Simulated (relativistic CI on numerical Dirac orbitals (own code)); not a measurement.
Radial Dirac CI calculation of Ce.

Command:

```sh
python run_levels.py task.json out
```

Input:

```
atom Ce  Z=58  charge=0  electrons=58
nucleus A=140  rms_radius_fm=4.8771
hamiltonian dirac-coulomb  breit=on  qed=on  c_scale=1.25
orbitals kli  potential=per-configuration
slater_scale 1
correlation none
mixing on
grid step=0.04 r_max=259.4
scf mixing=0.4 start=green max_iterations=150 tolerance=1e-10 node_fill=0.05
configurations
  [Xe] 4f 5d 6s2
  [Xe] 4f 5d2 6s
  [Xe] 4f 5d 6s 6p
end
```

Output:

```
SCF 1: [Xe] 4f 5d 6s2
 iter      energy (Ha)   residual   last orbital (Ha)
    1     -8745.995657   7.16e-01     -0.14341
    2     -8748.383761   3.94e-01     -0.26173
    3     -8748.686425   2.36e-01     -0.22328
    4     -8748.724491   2.04e-01     -0.22551
    5     -8748.822811   1.97e-02     -0.24313
    6     -8748.824011   8.53e-03     -0.24632
    7     -8748.824272   2.88e-03     -0.25027
    8     -8748.824118   1.05e-03     -0.25358
    9     -8748.824148   3.56e-04     -0.25415
   10     -8748.824152   1.61e-04     -0.25443
   11     -8748.824153   6.77e-06     -0.25467
   12     -8748.824153   6.21e-07     -0.25467
   13     -8748.824153   1.79e-07     -0.25467
   14     -8748.824153   3.53e-08     -0.25467
   15     -8748.824153   2.09e-08     -0.25467
   16     -8748.824153   9.23e-09     -0.25467
   17     -8748.824153   1.64e-09     -0.25467
   18     -8748.824153   3.80e-11     -0.25467
SCF 2: [Xe] 4f 5d2 6s
 iter      energy (Ha)   residual   last orbital (Ha)
    1     -8745.893345   7.24e-01     -0.14341
    2     -8748.332782   3.99e-01     -0.27079
    3     -8748.655065   2.48e-01     -0.22384
    4     -8748.747561   1.66e-01     -0.21847
    5     -8748.806278   2.78e-02     -0.21080
    6     -8748.808913   8.62e-03     -0.21067
    7     -8748.809791   4.31e-03     -0.21109
    8     -8748.809496   2.01e-04     -0.21126
    9     -8748.809478   2.61e-04     -0.21131
   10     -8748.809499   2.71e-05     -0.21139
   11     -8748.809499   9.44e-06     -0.21143
   12     -8748.809499   3.29e-06     -0.21143
   13     -8748.809499   8.88e-07     -0.21144
   14     -8748.809499   5.06e-07     -0.21144
   15     -8748.809499   3.17e-07     -0.21144
   16     -8748.809499   1.28e-08     -0.21144
   17     -8748.809499   7.92e-09     -0.21144
   18     -8748.809499   2.00e-10     -0.21144
   19     -8748.809499   1.08e-10     -0.21144
   20     -8748.809499   3.12e-11     -0.21144
SCF 3: [Xe] 4f 5d 6s 6p
 iter      energy (Ha)   residual   last orbital (Ha)
    1     -8745.843729   7.38e-01     -0.09037
    2     -8748.332511   3.94e-01     -0.17052
    3     -8748.637023   2.34e-01     -0.14571
    4     -8748.765702   3.22e-02     -0.12005
    5     -8748.770318   5.79e-03     -0.11881
    6     -8748.770178   1.29e-03     -0.11798
    7     -8748.770074   4.61e-04     -0.11782
    8     -8748.770122   1.41e-04     -0.11780
    9     -8748.770121   7.26e-06     -0.11776
   10     -8748.770120   4.52e-06     -0.11776
   11     -8748.770120   1.59e-07     -0.11776
   12     -8748.770120   2.92e-09     -0.11776
   13     -8748.770120   1.73e-09     -0.11776
   14     -8748.770120   6.47e-10     -0.11776
   15     -8748.770120   4.87e-11     -0.11776
orbital energies (Ha): 5s -1.5383  5p1/2 -0.9935  5p3/2 -0.9332  4f5/2 -0.3464  4f7/2 -0.3382  5d3/2 -0.2364  5d5/2 -0.2319  6s -0.2547
configuration averages (Ha): Dirac-Coulomb, Breit, QED
  4f 5d 6s2                    -8748.824153    4.641532    4.150337
  4f 5d2 6s                    -8748.809499    4.641324    4.150114
  4f 5d 6s 6p                  -8748.770120    4.641527    4.150196
levels: no., configuration, term, J, E (cm-1), weight
   1 4f 5d2 6s              5H*  3                0.0  0.91
   2 4f 5d2 6s              5H*  4              349.9  0.91
   3 4f 5d2 6s              5H*  5              810.8  0.92
   4 4f 5d2 6s              5I*  4             1214.5  0.97
   5 4f 5d2 6s              5H*  6             1389.5  0.97
   6 4f 5d2 6s              5I*  5             1620.3  0.96
   7 4f 5d2 6s              5H*  7             1995.3  0.97
   8 4f 5d2 6s              3G*  4             2022.6  0.82
   9 4f 5d2 6s              3G*  5             2043.1  0.90
  10 4f 5d2 6s              3G*  3             2114.1  0.86
  11 4f 5d2 6s              5I*  6             2136.1  0.97
  12 4f 5d2 6s              5I*  7             2759.2  0.96
  13 4f 5d 6s2              1G*  4             2838.4  0.50
  14 4f 5d2 6s              5D*  0             3130.2  0.95
lowest total energy -8740.078004 Ha
end: converged
```

Against the reference input this run has: speed of light × 1.25, SCF tolerance 1e-10, grid step 0.04. The reference run ends at -8848.764350 Ha with Breit and QED terms. With a changed speed of light or nuclear radius the levels are not those of the real ion, and the QED model is not rescaled.

With so few configurations and no correlation the model can put configurations in the wrong order; the tabulated ground configuration is [Xe] 4f 5d 6s2. Terms and fine structure of an open d or f shell near neutrality can be off by tens of per cent either way.

Run time about 0.16 s of CPU on one thread of Intel Xeon 6975P-C (shared host).
